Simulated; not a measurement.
Q: The table gives one normalised radial function P(r) = r R(r) of Np12+ in [Hg] 6p1 (r in bohr). Method: scalar-relativistic Kohn-Sham, BLYP, spin-polarised, spherical densities, finite nucleus; open shells are filled with parallel spins first (spin-orbit coupling, left out, can overturn this in heavy ions); Fermi nuclear charge, rms radius 5.7436 fm; computed with a radial shooting solver on a logarithmic mesh with Libxc functionals.

r,P
0.0007179,0.0034
0.0009576,0.0053
0.001267,0.0083
0.00169,0.0131
0.002254,0.0207
0.003006,0.0324
0.003977,0.0498
0.005305,0.0765
0.007075,0.1156
0.009437,0.1700
0.01259,0.2406
0.01665,0.3190
0.02221,0.3916
0.02963,0.4185
0.03951,0.3445
0.05228,0.1308
0.06973,-0.2135
0.093,-0.5245
0.124,-0.5216
0.1654,-0.0391
0.2189,0.6149
0.292,0.7915
0.3894,0.0774
0.5194,-0.9803
0.6872,-1.4256
0.9166,-1.0500
1.222,-0.4362
1.63,-0.0969
2.175,-0.0100
2.877,-0.0004
3.838,0.0000

Which n and l does it have? It may be an empty orbital.

A: n = 5, l = 1: the number of nodes gives n - l - 1 = 3, the rise at small r (about r^(l+1), flatter next to the nucleus through relativity) gives l, and the extent must fit the shell. The curve is that of 5p down; the table hardly tells the two spins apart. 5p down: eigenvalue -402.05 eV, 3 radial nodes at r = 0.0588, 0.168, 0.398 bohr, <r> = 0.725 bohr, 90 % of the charge inside 1.03 bohr.

Timing: the run behind this needed 0.34 s (wall time) on one thread (processor not recorded).
